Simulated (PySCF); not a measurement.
Spectra and structures to be paired. Computed with TDDFT CAM-B3LYP/def2-SVPD, vertical, gas phase, core orbitals frozen in the response (PySCF). Geometries: PBE0-D3(BJ)/def2-SVP; one conformer of each isolated species. Triplets are in the Tamm–Dancoff approximation. Atoms past krypton carry core potentials; spin–orbit coupling is left out.

A. `FC(F)[SiH2][CH2][GeH3]`
B. `C=CCC1=CC=C(B(F)F)S1`
C. `C[CH2][In]([CH2]C)[O]C(C)C`
D. `FC(F)(F)OC([SiH3])[SiH3]`
E. `C[P@](=O)(O)C1=CC=CC=C1`

Lowest singlet levels (six at most, fewer where fewer were computed) with oscillator strengths:

1. 261 nm (f 0.002); 242 nm (f 0.004); 232 nm (f 0.030); 217 nm (f 0.100); 212 nm (f 0.072); 207 nm (f 0.167); T1 4.54 eV
2. 159 nm (f 0.005); 156 nm (f 0.011); 154 nm (f 0.017); 151 nm (f 0.007); 148 nm (f 0.232); 147 nm (f 0.019); T1 7.36 eV
3. 246 nm (f 0.310); 233 nm (f 0.079); 195 nm (f 0.021); 193 nm (f 0.001); 187 nm (f 0.001); 186 nm (f 0.016); T1 3.31 eV
4. 231 nm (f 0.008); 206 nm (f 0.065); 199 nm (f 0.002); 180 nm (f 0.158); 179 nm (f 0.561); 176 nm (f 0.238); T1 4.03 eV
5. 166 nm (f 0.048); 164 nm (f 0.007); 152 nm (f 0.032); 149 nm (f 0.220); 147 nm (f 0.004); 143 nm (f 0.003); T1 6.90 eV

Task: Match each spectrum to its molecule.

Result: 1 = C, 2 = A, 3 = B, 4 = E, 5 = D.
- A: S1 at 7.82 eV, HOMO→LUMO (43%), HOMO→LUMO+1 (34%); Löwdin shares by element: HOMO fluorine 32%, carbon 26% or more, silicon 16% (atoms not listed hold the other 26%); LUMO germanium 40%, silicon 10%, hydrogen 9% or more, carbon 8% or more (atoms not listed hold the other 34%); HOMO -10.00 and LUMO 0.74 eV.
- B: S1 at 5.04 eV, HOMO→LUMO (89%); Löwdin shares by element: HOMO carbon 76% or more (atoms not listed hold the other 24%); LUMO carbon 47% or more, sulfur 16% (atoms not listed hold the other 37%); HOMO -8.41 and LUMO -0.57 eV.
- C: S1 at 4.75 eV, HOMO→LUMO (93%); Löwdin shares by element: HOMO carbon 31% or more, oxygen 26%, indium 11% (atoms not listed hold the other 31%); LUMO indium 56%, carbon 14% or more, oxygen 9% (atoms not listed hold the other 21%); HOMO -8.12 and LUMO -0.10 eV.
- D: S1 at 7.47 eV, HOMO→LUMO+1 (33%), HOMO→LUMO+2 (28%), HOMO→LUMO (24%); Löwdin shares by element: HOMO oxygen 29%, carbon 28% or more, silicon 25% (atoms not listed hold the other 18%); LUMO silicon 42%, hydrogen 7% or more, carbon 7% or more (atoms not listed hold the other 44%); HOMO -9.76 and LUMO 0.81 eV; point group Cs.
- E: S1 at 5.36 eV, HOMO→LUMO (59%), HOMO-1→LUMO+1 (34%); Löwdin shares by element: HOMO carbon 75% or more (atoms not listed hold the other 25%); LUMO carbon 62% or more (atoms not listed hold the other 38%); HOMO -8.93 and LUMO -0.04 eV.


Run times: 5 timed runs behind this (TDDFT CAM-B3LYP/def2-SVPD; inputs of 14 to 26 atoms) took 62 s to 17 min of wall time each (median 4.1 min), on 1 to 2 threads of various AMD EPYC and Arm Neoverse processors. The hosts were shared, so the times are rough.
